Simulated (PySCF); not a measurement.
Whose spectrum? (organic semiconductor)

All values: TDA wB97X-D/def2-SVP, gas phase, PySCF SCF with an in-house response code, fitting set def2-universal-JFIT up to Ne and JKFIT beyond, grid level 1 (kernel 0), vertical, one conformer each, geometries GFN2-xTB; core orbitals frozen in the response, virtual orbitals above 1.5 Eh left out. The lowest 6 singlets were sought, and the brightest is taken among them. The runs took 1 to 3 CPU minutes each on shared server CPUs.

One system has its HOMO at -7.78 eV, its LUMO at 0.38 eV and these singlet states:

```
state    eV      f
   S1  4.38  0.000
   S2  4.61  0.000
   S3  5.20  0.321
   S4  5.21  0.324
   S5  5.36  0.456
   S6  5.36  0.459
```

(1) Which is it?
A. Clc1cc2c(s1)c1cc(Cl)sc1c1cc(Cl)sc21 (C12H3Cl3S3)
B. C#Cc1csc2c1c1scc(C#C)c1c1scc(C#C)c21 (C18H6S3)
C. C#Cc1cc2c3sccc3c3sccc3c2s1 (C14H6S3)

(2) How do the candidates compare?

Answers

(1) B.

(2) 
```csv
system,HOMO / eV,LUMO / eV,S1 / eV,f(S1),brightest state sought / eV
C#Cc1cc2c3sccc3c3sccc3c2s1,-7.68,0.15,4.34,0.029,5.16
C#Cc1csc2c1c1scc(C#C)c1c1scc(C#C)c21,-7.78,0.38,4.38,0.000,5.36
Clc1cc2c(s1)c1cc(Cl)sc1c1cc(Cl)sc21,-8.00,0.29,4.38,0.000,5.34
```

Hardware used for the timed run behind this: one thread of Arm Neoverse N1. The host was shared with other jobs.
